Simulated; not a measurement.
Consider the ligand exchange at a Zr–O bond: `CC[O][Zr]([OH])([F])[Cl]` + CH₃NH₂ → `C[NH][Zr]([OH])([F])[Cl]` + ethanol.

Gas-phase electronic energies from the program, PBE0-D4/def2-TZVP geometries. CCSD(T)/CBS adds triple-zeta CCSD(T) − MP2 to the extrapolated MP2 energy (def2 sets, frozen cores). Functionals use def2-TZVPP. Elements past krypton have def2 core potentials. For Zr outer-core shells are correlated without core-valence functions, which leaves a few kJ/mol of doubt a bond. Each species was taken in one conformer, which may not be the lowest.

```csv
species,CAM-B3LYP energy (Eh)
`CC[O][Zr]([OH])([F])[Cl]`,-837.70433
CH₃NH₂,-95.84764
`C[NH][Zr]([OH])([F])[Cl]`,-778.48600
`CCO`,-155.03413
```

(1) Work out ΔE.

Largest T1 diagnostic among the species: 0.016.

## Answers

(1) ΔE = (-778.48600) + (-155.03413) − (-837.70433) − (-95.84764) = 0.03184 Eh = +20.0 kcal/mol. CCSD(T)/CBS gives +18.6 kcal/mol.

At CCSD(T), def2-SVP lies +2.0 kcal/mol from the extrapolated value and def2-TZVPP +0.2 kcal/mol. From BLYP to BHLYP (50 % exact exchange), in def2-TZVPP and without D4, ΔE moves by +0.9 kcal/mol.

Wall times of runs on species here: PBE0-D4/def2-TZVP vibrational analysis (4 runs), 25 s to 1.9 min each. They ran on 2 threads of AMD EPYC 7R13 (where recorded), plus one NVIDIA H100 GPU for 2 of the runs. Some shared hosts and GPUs; development build.
